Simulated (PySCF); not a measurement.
C$_{2}$H$_{6}$Mg, triplet, geometry from GFN2-xTB (such geometries of metal compounds can be far from the true shape) (a higher spin typed on purpose: for a closed-shell molecule this is an excited state). Base run: R2SCAN/def2-SVP (PySCF).

Geometry (Å):
```xyz
9

Mg     0.0065     0.0066     0.0093
C      1.7765     0.2754    -1.4531
H      2.4423    -0.5667    -1.2965
H      2.2498     1.2201    -1.2072
H      1.3534     0.2797    -2.4521
C     -1.7837    -0.2828     1.4427
H     -2.2675    -1.2084     1.1492
H     -2.4332     0.5760     1.3095
H     -1.3793    -0.3356     2.4480
```
Charge 0, spin multiplicity 3.
Orbitals are unrestricted.
All else is at PySCF's defaults.
Base energy -279.53515 Eh.

Each row names what was changed in the base input (with any setting that the change needs).

```tsv
change	ΔE vs base (eV)	<S^2>	SCF cycles	outcome
base	0.00	2.008	11	converged
charge = 2; multiplicity = 3	19.00	2.007	9	converged
charge = -1; multiplicity = 2	-2.59	0.755	12	converged
reference = restricted open-shell	?	?	11	converged
charge = 1; multiplicity = 4	8.39	3.759	9	converged
charge = 1; multiplicity = 2	4.63	0.793	10	converged
charge = 0; multiplicity = 7; reference = restricted open-shell	-	-	50	not converged
charge = 0; multiplicity = 1	?	?	8	converged
charge = 0; multiplicity = 7	-	-	50	not converged
charge = 1; multiplicity = 4; reference = restricted open-shell	8.51	3.750	8	converged
charge = 0; multiplicity = 5	-	-	50	not converged
```

### Question
Complete the blanks.

### Answer

- reference = restricted open-shell, ΔE vs base (eV): 0.08
- reference = restricted open-shell, <S^2>: 2.000
- charge = 0; multiplicity = 1, ΔE vs base (eV): -3.18
- charge = 0; multiplicity = 1, <S^2>: 0.000

Open shells are given as the SCF converged; they aren't shown to be the lowest states, and a large step between rows can be another state.

All states are at the same geometry, so the differences are vertical. Another spin state of an ion may lie lower. Anions depend strongly on diffuse functions, and one that lies above the neutral species isn't bound at this level. A row whose <S^2> is well above S(S+1) is a mixture of spin states.
